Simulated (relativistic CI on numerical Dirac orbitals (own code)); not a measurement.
Radial Dirac CI calculation of Po III.

Command:

```sh
python run_levels.py task.json out
```

Input:

```
atom Po  Z=84  charge=2  electrons=82
nucleus A=209  rms_radius_fm=5.5628
hamiltonian dirac-coulomb  breit=on  qed=on  c_scale=1
orbitals kli  potential=per-configuration
slater_scale 1
correlation none
mixing on
grid step=0.0125 r_max=86.5
scf mixing=0.4 start=green max_iterations=87 tolerance=0.01 node_fill=0.05
configurations
  [Xe] 4f14 5d10 6s2 6p2
  [Xe] 4f14 5d10 6s 6p3
end
```

Output:

```
SCF 1: [Xe] 4f14 5d10 6s2 6p2
 iter      energy (Ha)   residual   last orbital (Ha)
    1    -22186.467366   3.27e+00     -1.56321
    2    -22226.520859   9.19e-01     -1.01540
    3    -22229.625263   2.84e-01     -0.88428
    4    -22229.891693   1.41e-01     -0.90486
    5    -22229.917702   1.32e-02     -0.88933
    6    -22229.916469   6.68e-03     -0.88744
SCF 2: [Xe] 4f14 5d10 6s 6p3
 iter      energy (Ha)   residual   last orbital (Ha)
    1    -22186.292459   3.26e+00     -1.56321
    2    -22226.066306   9.18e-01     -1.01246
    3    -22229.166204   2.85e-01     -0.88339
    4    -22229.428691   1.42e-01     -0.90778
    5    -22229.454785   1.35e-02     -0.89203
    6    -22229.453682   6.58e-03     -0.88998
orbital energies (Ha): 5s -7.0626  5p1/2 -5.4050  5p3/2 -4.4225  5d3/2 -2.0859  5d5/2 -1.9611  6s -1.3756  6p1/2 -1.0008  6p3/2 -0.8874
configuration averages (Ha): Dirac-Coulomb, Breit, QED
  6s2 6p2                     -22229.916469   26.977182   18.657216
  6s 6p3                      -22229.453682   26.977199   18.655266
levels: no., configuration, term, J, E (cm-1), weight
   1 6s2 6p2                3P   0                0.0  0.83
   2 6s2 6p2                3P   1            18827.9  1.00
   3 6s2 6p2                3P   2            24657.0  0.53
   4 6s2 6p2                1D   2            49126.4  0.53
   5 6s2 6p2                1S   0            63917.3  0.83
   6 6s 6p3                 5S*  2            84874.2  0.85
   7 6s 6p3                 3D*  1           111970.6  0.68
   8 6s 6p3                 3D*  2           116412.9  0.71
   9 6s 6p3                 3D*  3           125724.9  1.00
  10 6s 6p3                 3P*  0           133428.9  1.00
  11 6s 6p3                 3P*  1           137918.8  0.68
  12 6s 6p3                 3P*  2           143119.2  0.46
  13 6s 6p3                 3S*  1           156895.1  0.59
  14 6s 6p3                 1D*  2           167640.2  0.73
lowest total energy -22184.430705 Ha
end: converged
```

Against the reference input this run has: SCF tolerance 0.01. The reference run ends at -22184.430798 Ha with Breit and QED terms. The iteration limit was 87 against 150. This setting is bad on purpose; its numbers may not be properties of the ion.

With so few configurations and no correlation, terms lie too far apart (by 10 to 50 % or more near neutrality), their order can be wrong, and levels of other configurations are missing.
